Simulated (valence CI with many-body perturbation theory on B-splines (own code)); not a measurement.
**Which ion has this spectrum?**

A relativistic CI+MBPT calculation for an atom or ion with 71 electrons gives these levels (cm⁻¹):

| J | Parity | E | g |
| --- | --- | --- | --- |
| 3/2 | even | 0 | 0.76 |
| 5/2 | even | 427395 | 1.06 |
| 3/2 | even | 441877 | 1.15 |
| 9/2 | even | 458083 | 1.03 |
| 1/2 | even | 458200 | 1.77 |
| 7/2 | even | 459313 | 1.03 |
| 5/2 | even | 527329 | 1.20 |
| 7/2 | even | 879896 | 1.15 |
| 9/2 | even | 896376 | 1.13 |
| 3/2 | even | 906777 | 1.10 |
| 1/2 | even | 915465 | 1.56 |
| 5/2 | even | 915772 | 1.34 |
| 11/2 | even | 923425 | 1.09 |
| 7/2 | even | 945536 | 1.08 |

The energies are calculated, and their last digits are not significant.

Which is it?
A. Lv45+
B. Mc44+
C. Ts46+
D. Og47+

D. Og47+, ground level (5d3/2^3) J=3/2.

Cost: the run behind this took 74 s (wall time) on one thread of AMD EPYC 7R43 (Zen 3). The host was shared with other jobs, which can slow a run.
